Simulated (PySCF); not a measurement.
Input for PySCF:
```python
from pyscf import gto, scf, dft

mol = gto.M(
    atom='''
B     0.05650358    0.39417268    0.34215853
C     1.41954857   -0.13518450   -0.48372115
H     1.23896787   -1.03247355   -1.07187377
H     2.08937162   -0.36474791    0.33933365
H     1.85126810    0.63004949   -1.11693327
C    -0.56583753   -0.64972355    1.37286759
H    -0.79811715   -1.61888125    0.91410609
H    -1.49285218   -0.28887489    1.82201511
H     0.10206547   -0.85538698    2.21126460
C    -0.85670585    0.67333727   -1.03925510
H    -1.79304235    1.01427906   -0.60819344
H    -1.02816575   -0.22719148   -1.62518173
H    -0.43404466    1.44178876   -1.67467795
''',
    basis='6-31g*',
    spin=2,
    verbose=4,
)

mf = dft.UKS(mol)
mf.xc = 'camb3lyp'
mf = mf.density_fit(auxbasis='def2-universal-jkfit')
mf.kernel()
```

Predict the <S^2> from DF-CAMB3LYP/6-31G* (PySCF).

2.004

What is the computed total energy (DF-CAMB3LYP/6-31G*)?

-144.3218 Eh

What Mulliken (on the basis functions themselves) charges in atom order does DF-CAMB3LYP/6-31G* give?

B1 0.17, C2 -0.52, H3 0.16, H4 0.20, H5 0.17, C6 -0.57, H7 0.12, H8 0.14, H9 0.14, C10 -0.52, H11 0.20, H12 0.16, H13 0.17

Give the nuclear repulsion energy at the level DF-CAMB3LYP/6-31G*.

112.3729 Eh

What dipole moment does DF-CAMB3LYP/6-31G* give?

1.66 D

These values belong to a triplet of trimethylborane (spin=2), an excited state: the molecule's ground state is a closed-shell singlet. The SCF solution isn't shown to be the lowest triplet.

Roughly what does it cost on one core?

roughly 16 core-seconds.
